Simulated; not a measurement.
Consider the ligand exchange at a Ga–O bond: `C[N](C)[Ga]([OH])[N](C)C` + NH₃ → `C[N](C)[Ga]([NH2])[N](C)C` + H₂O.

Isolated molecules relaxed with PBE0-D4/def2-TZVP; ΔE leaves out vibrations. CCSD(T)/CBS is the MP2 limit (def2-TZVPP, def2-QZVPP) plus CCSD(T) − MP2 in def2-TZVPP, frozen cores. This one scheme is used for every species. For Ga outer-core shells are correlated without core-valence functions, which leaves a few kJ/mol of doubt a bond. Scalar relativity is left out up to krypton. One conformer a species, not always the lowest.

```tsv
species	CCSD(T)/CBS(def2) energy (Eh)
`C[N](C)[Ga]([OH])[N](C)C`	-2268.59937
NH₃	-56.50880
`C[N](C)[Ga]([NH2])[N](C)C`	-2248.71996
H₂O	-76.37941
```

Task: Work out ΔE.

Result: ΔE = (-2248.71996) + (-76.37941) − (-2268.59937) − (-56.50880) = 0.00880 Eh = +23.1 kJ/mol.

Largest T1 diagnostic among the species: 0.013.

The D4 term adds −4.4 kJ/mol with B3LYP and −2.6 kJ/mol with PBE0; it sums over pairs of atoms, weighted by their polarisabilities, and B3LYP, whose exchange is more repulsive, gets the larger term. In def2-TZVPP, CCSD(T) changes the Hartree–Fock value by −5.5 kJ/mol (the triples alone add −0.1 kJ/mol) and MP2 changes it by −6.3 kJ/mol.

B3LYP here is the variant with VWN-RPA as its local correlation; programs differ in this.

Wall times of runs on species here (3 to 22 atoms): PBE0-D4/def2-TZVPP single point (4 runs), 0.2 to 7.5 s each on 2 to 4 threads, plus one NVIDIA H100 GPU for 2 of the runs; CCSD(T)/def2-TZVPP single point (4 runs), 0.3 to 43 s each on 2 to 4 threads, plus one NVIDIA H100 GPU for 2 of the runs. The processor was AMD EPYC 7R13 (where recorded). Some hosts and some GPUs were shared, and the program was a development build.
